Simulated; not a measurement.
Values are calculated unless marked as measured or tabulated.
Correlation energies from several functionals, in hartree. Species: Th49+ [Kr] 4d5; Se+ [Ar] 3d10 4s2 4p3. Code: a radial shooting solver on a logarithmic mesh with Libxc functionals. Model: non-relativistic Kohn-Sham, PBE, spin-polarised, spherical densities, point nucleus. Every spin shell is full or empty, so the densities are truly spherical. Functionals are evaluated on that one density, not self-consistently.

| functional | Th49+ | Se+ |
|---|---|---|
| PW92 | -5.1367 | -2.9851 |
| VWN5 | -5.1538 | -2.9995 |
| Wigner | -2.2022 | -1.6819 |
| P86 | -3.1100 | -1.8037 |
| AM05 | -4.8048 | -2.7579 |
| TPSS | -2.4946 | -1.5890 |
| revTPSS | -2.5099 | -1.6133 |
| SCAN | -2.5029 | -1.5934 |
| r2SCAN | -2.5130 | -1.6055 |
| B95 | -3.5532 | -1.9034 |
| Tao-Mo | -2.4179 | -1.5143 |

Of two timed runs behind this, the shorter needed 0.17 s of wall time and the longer 0.19 s, on one thread (processor not recorded).
